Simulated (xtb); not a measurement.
xtb input (GFN1-xTB):

```bash
xtb mol.xyz --gfn 1 --sp --chrg 1 --uhf 0
```
mol.xyz:
```
7

N      0.31261472     1.25451090    -0.39641471
H      0.18725928     0.25330699    -0.16296087
H     -0.50712005     1.58855477    -0.90975843
H      1.14800761     1.37990138    -0.97317105
F     -0.35123797    -1.28732517     0.42712043
H     -0.26783118    -2.21185749     0.50966478
H      0.41252304     1.79444460     0.46704467
```

End of the output:

```
         :::::::::::::::::::::::::::::::::::::::::::::::::::::
         ::                     SUMMARY                     ::
         :::::::::::::::::::::::::::::::::::::::::::::::::::::
         :: total energy             -10.589423159458 Eh    ::
         :: gradient norm              0.013380742660 Eh/a0 ::
         :: HOMO-LUMO gap              8.005395464722 eV    ::
         ::.................................................::
         :: SCC energy               -10.671257730366 Eh    ::
         :: -> electrostatic           0.154166795758 Eh    ::
         :: repulsion energy           0.082671090410 Eh    ::
         :: dispersion energy         -0.000836519502 Eh    ::
         :: halogen bond corr.         0.000000000000 Eh    ::
         :: add. restraining           0.000000000000 Eh    ::
         :: total charge               1.000000000000 e     ::
         :::::::::::::::::::::::::::::::::::::::::::::::::::::

           -------------------------------------------------
          |                Property Printout                |
           -------------------------------------------------

    * Orbital Energies and Occupations

         #    Occupation            Energy/Eh            Energy/eV
      -------------------------------------------------------------
         1        2.0000           -1.0858904             -29.5486
         2        2.0000           -1.0283207             -27.9820
         3        2.0000           -0.8656117             -23.5545
         4        2.0000           -0.8649354             -23.5361
         5        2.0000           -0.8618977             -23.4534
         6        2.0000           -0.7706692             -20.9710
         7        2.0000           -0.7297799             -19.8583
         8        2.0000           -0.7295845             -19.8530 (HOMO)
         9                         -0.4353916             -11.8476 (LUMO)
        10                         -0.3445595              -9.3759
        11                         -0.3391099              -9.2276
        12                         -0.3379806              -9.1969
        13                         -0.3005389              -8.1781
        14                         -0.0545787              -1.4852
        15                         -0.0545559              -1.4845
        16                         -0.0449171              -1.2223
Note: The following floating-point exceptions are signalling: IEEE_DENORMAL
normal termination of xtb
        17                          0.0536946               1.4611
        18                          0.4929764              13.4146
      -------------------------------------------------------------
                  HL-Gap            0.2941929 Eh            8.0054 eV
             Fermi-level           -0.5824881 Eh          -15.8503 eV

  Mulliken/CM5 charges         n(s)   n(p)   n(d)
     1N    -0.28187 -0.98874   1.457  3.825  0.000
     2H     0.31850  0.49988   0.681  0.000  0.000
     3H     0.30695  0.48484   0.693  0.000  0.000
     4H     0.30454  0.48251   0.695  0.000  0.000
     5F    -0.41382 -0.48887   1.821  5.593  0.000
     6H     0.45876  0.52554   0.541  0.000  0.000
     7H     0.30695  0.48484   0.693  0.000  0.000

Wiberg/Mayer (AO) data.
largest (>0.10) Wiberg bond orders for each atom

 ---------------------------------------------------------------------------
     #   Z sym  total        # sym  WBO       # sym  WBO       # sym  WBO
 ---------------------------------------------------------------------------
     1   7 N    3.562 --     4 H    0.901     7 H    0.899     3 H    0.899
                             2 H    0.845
     2   1 H    0.917 --     1 N    0.845
     3   1 H    0.904 --     1 N    0.899
     4   1 H    0.905 --     1 N    0.901
     5   9 F    0.874 --     6 H    0.788
     6   1 H    0.789 --     5 F    0.788
     7   1 H    0.904 --     1 N    0.899
 ---------------------------------------------------------------------------

Topologies differ in total number of bonds
Writing topology from bond orders to xtbtopo.mol

 dipole moment from electron density (au)
     X       Y       Z
   0.6337   1.1792  -0.5996  total (Debye):    3.728

           -------------------------------------------------
          | TOTAL ENERGY              -10.589423159458 Eh   |
          | GRADIENT NORM               0.013380742660 Eh/α |
          | HOMO-LUMO GAP               8.005395464722 eV   |
           -------------------------------------------------

------------------------------------------------------------------------
------------------------------------------------------------------------
 total:
 SCF:
```
